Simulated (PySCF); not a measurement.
Telling isomers of C8H4Cl2O2 apart by NMR

PySCF calculation with GFN2-xTB geometry and PBE0/pcSseg-1 with gauge-including orbitals; averaged over atoms made equivalent by symmetry, fast rotation or ring inversion, isolated molecule, non-relativistic Hamiltonian, single conformer.

Chemical shifts δ = σref − σ; ¹H (31.72 ppm), ¹³C (186.93 ppm) against TMS, all at this level. Where no couplings were computed, multiplicities follow the n + 1 count of equivalent neighbours, and m marks all less simple cases (inequivalent or close neighbours, rings, F or P nearby). Shifts are as computed. Against solution values, carbons near 30 ppm lie about +3 ppm off and those near 130 ppm about +5 ppm; carbons on Cl a further +6 ppm. Of 1211 compounds with measured shifts, 218 miss one by over three times the rms of a fit or turn the order of signals round; such compounds aren't used in these exercises. Carbons bonded to Cl come out too deshielded.

(1) Tabulate the signals of `O=C(Cl)c1ccc(C(=O)Cl)cc1`, `O=C(Cl)c1cccc(C(=O)Cl)c1`, `O=C(Cl)c1ccccc1C(=O)Cl` and their relative energies.

(2) What is the quickest way to tell O=C(Cl)c1ccc(C(=O)Cl)cc1 from O=C(Cl)c1cccc(C(=O)Cl)c1?

(3) What is the quickest way to tell O=C(Cl)c1ccc(C(=O)Cl)cc1 from O=C(Cl)c1ccccc1C(=O)Cl?

(4) What is the quickest way to tell O=C(Cl)c1cccc(C(=O)Cl)c1 from O=C(Cl)c1ccccc1C(=O)Cl?

Answers

(1) 
| SMILES | carbon types | δC | δH | E rel. (kcal/mol) |
| --- | --- | --- | --- | --- |
| O=C(Cl)c1ccc(C(=O)Cl)cc1 | 4×C 4×CH | 176.7, 141.5, 139.1 | 8.73 (s, 4H) | 0.5 |
| O=C(Cl)c1cccc(C(=O)Cl)c1 | 4×C 4×CH | 176.4, 145.7, 143.9, 137.3, 134.6 | 9.50 (s, 1H), 8.87 (d, 2H), 7.97 (t, 1H) | 0.0 |
| O=C(Cl)c1ccccc1C(=O)Cl | 4×C 4×CH | 178.0, 142.0, 138.1, 137.1 | 8.25 (d, 2H), 7.93 (m, 2H) | 8.6 |

Energies are electronic energies at PBE0/pcSseg-1 on these geometries, without zero-point or thermal terms, each for the one conformer computed, which needn't be the lowest.

(2) Count the carbon signals: 3 against 5. The first has an aromatic CH at 139.1 ppm, the second an aromatic CH at 145.7 ppm. Their most deshielded carbons lie at 176.7 and 176.4 ppm. In the proton spectra the most deshielded non-exchanging signals are 8.73 (s, 4H) and 9.50 (s, 1H).

(3) Count the carbon signals: 3 against 4. The first has a carbonyl carbon (C) at 176.7 ppm, the second an aromatic CH at 137.1 ppm. Their most deshielded carbons lie at 176.7 and 178.0 ppm. In the proton spectra the most deshielded non-exchanging signals are 8.73 (s, 4H) and 8.25 (d, 2H).

(4) Count the carbon signals: 5 against 4. The first has an aromatic CH at 145.7 ppm, the second a substituted aromatic carbon (C) at 142.0 ppm. Their most deshielded carbons lie at 176.4 and 178.0 ppm. In the proton spectra the most deshielded non-exchanging signals are 9.50 (s, 1H) and 8.25 (d, 2H).

Time and hardware: 3 timed runs behind this (PBE0/pcSseg-1 NMR shielding; inputs of 16 atoms) took 92 s to 2.6 min of wall time each, on one thread of Intel Xeon Platinum 8259CL (where recorded). Some hosts were shared with other jobs, which can slow a run.
